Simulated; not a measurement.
Species: Fm V. Configuration: [Rn] 5f10 (the NIST ground configuration). Method: scalar-relativistic Kohn-Sham, r2SCAN, spin-polarised, spherical densities, finite nucleus; open shells are filled with parallel spins first (spin-orbit coupling, left out, can overturn this in heavy ions); meta-GGA in the generalised Kohn-Sham scheme; Fermi nuclear charge, rms radius 5.89 fm (estimated from 0.836 A^(1/3) + 0.57 fm); computed with a radial shooting solver on a logarithmic mesh with Libxc functionals.

Normalised radial functions P(r) = r R(r), r in bohr:

```
   r/bohr * 6s up, o 6p up (the largest magnitude, 1.1, reaches the edge; | marks zero, & curves that meet)
  0.00104                             o *
 0.001387                             o  *
 0.001865                             o  *
 0.002487                             o  *
 0.003317                             |o  *
  0.00446                             |o  *
 0.005948                             |o *
 0.007934                             | o*
  0.01067                             |* o
  0.01423                            *|  o
  0.01898                          *  |   o
  0.02551                        *    |    o
  0.03403                        *    |   o
  0.04538                          *  | o
  0.06102                           o | *
  0.08138                       o     |      *
   0.1085                       o     |      *
   0.1459                            &|
   0.1946                   *         |      o
   0.2617                     *       |       o
    0.349                            o|     *
   0.4655                 o           |              *
   0.6259                   o         |   *
   0.8347            *                |     o
    1.113  *                          |                    o
    1.497        *                    |                      o
    1.996                    *        |              o
    2.663                           * |     o
     3.58                             *o
    4.775                             &
```

6s up: eigenvalue -107.71 eV, 5 radial nodes at r = 0.0131, 0.0551, 0.142, 0.311, 0.663 bohr, <r> = 1.22 bohr, 90 % of the charge inside 1.73 bohr. 6p up: eigenvalue -69.165 eV, 4 radial nodes at r = 0.0532, 0.151, 0.342, 0.758 bohr, <r> = 1.49 bohr, 90 % of the charge inside 2.13 bohr.

Cost: the calculation behind this took 0.41 s (wall time) on one thread (processor not recorded).
